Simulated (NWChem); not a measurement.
System meant: InNH4F2; SMILES of its parts N.[F][InH][F]

NWChem input:

```
start job
memory heap 200 mb stack 900 mb global 1100 mb
geometry units angstroms noautoz
  In    -0.372425    -0.190439     0.000000
  H     -1.243251    -1.654496     0.000000
  F     -0.163298     0.963383    -1.595164
  F     -0.163298     0.963383     1.595164
  N      1.936513    -0.252002     0.000000
  H      2.148969     0.309510     0.827362
  H      2.515727    -1.089338     0.000000
  H      2.148969     0.309510    -0.827362
end
basis spherical
  In library def2-svp
  H library def2-svp
  F library def2-svp
  N library def2-svp
end
dft
  xc b3lyp
  iterations 150
  mulliken
end
task dft energy
```

End of the output:

```
             Grid Information
             ----------------
          Grid used for XC integration:  medium
          Radial quadrature: Mura-Knowles
          Angular quadrature: Lebedev.
          Tag              B.-S. Rad. Rad. Pts. Rad. Cut. Ang. Pts.
          ---              ---------- --------- --------- ---------
          In                  1.55      123          10.0       590
          H                   0.35       45          11.0       434
          F                   0.50       49          10.0       434
          N                   0.65       49          10.0       434
          Grid pruning is: on
          Number of quadrature shells:   356
          Spatial weights used:  Erf1

          Convergence Information
          -----------------------
          Convergence aids based upon iterative change in
          total energy or number of iterations.
          Levelshifting, if invoked, occurs when the
          HOMO/LUMO gap drops below (HL_TOL):  1.00D-02
          DIIS, if invoked, will attempt to extrapolate
          using up to (NFOCK): 10 stored Fock matrices.

                    Damping( 0%)  Levelshifting(0.5)       DIIS
                  --------------- ------------------- ---------------
          dE  on:    start            ASAP                start
          dE off:    2 iters        150 iters           150 iters

      Screening Tolerance Information
      -------------------------------
          Density screening/tol_rho:  1.00D-10
          AO Gaussian exp screening on grid/accAOfunc:  14
          CD Gaussian exp screening on grid/accCDfunc:  20
          XC Gaussian exp screening on grid/accXCfunc:  20
          Schwarz screening/accCoul:  1.00D-08

      Superposition of Atomic Density Guess
      -------------------------------------

      charge =      49.0 In (Indium)

      symmetry species            s     p     d     f
      number of basis functions =10     7     6
      number of cont. functions = 4     4     2
      number of closed shells   = 5     3     2
      number of open shells     = 0     1     0
      open shell occupation     = 0     1     0
 ------------------------------------------------------------------------
 atomscf:atomd: error in atom scf                   0
 ------------------------------------------------------------------------
 ------------------------------------------------------------------------
  current input line :
    24: task dft energy
 ------------------------------------------------------------------------
 ------------------------------------------------------------------------
 This error has not yet been assigned to a category
 ------------------------------------------------------------------------
 For more information see the NWChem manual at https://nwchemgit.github.io

0:atomscf:atomd: error in atom scf:Received an Error in Communication
```

**Question.** Can this run be used? If not, why, and what is the fix?

**Answer.** The program stopped with an error. Cause: the def2 basis of a heavy element holds valence functions alone and wants its effective core potential (without it all electrons must fit into that basis). This input runs:
```
start job
memory heap 200 mb stack 900 mb global 1100 mb
geometry units angstroms noautoz
  In    -0.372425    -0.190439     0.000000
  H     -1.243251    -1.654496     0.000000
  F     -0.163298     0.963383    -1.595164
  F     -0.163298     0.963383     1.595164
  N      1.936513    -0.252002     0.000000
  H      2.148969     0.309510     0.827362
  H      2.515727    -1.089338     0.000000
  H      2.148969     0.309510    -0.827362
end
basis spherical
  * library def2-svp
end
ecp
  In library def2-ecp
end
dft
  xc b3lyp
  iterations 150
  mulliken
end
task dft energy
```
It converges to -446.91498 Ha (B3LYP/def2-SVP with def2 effective core potentials on In).
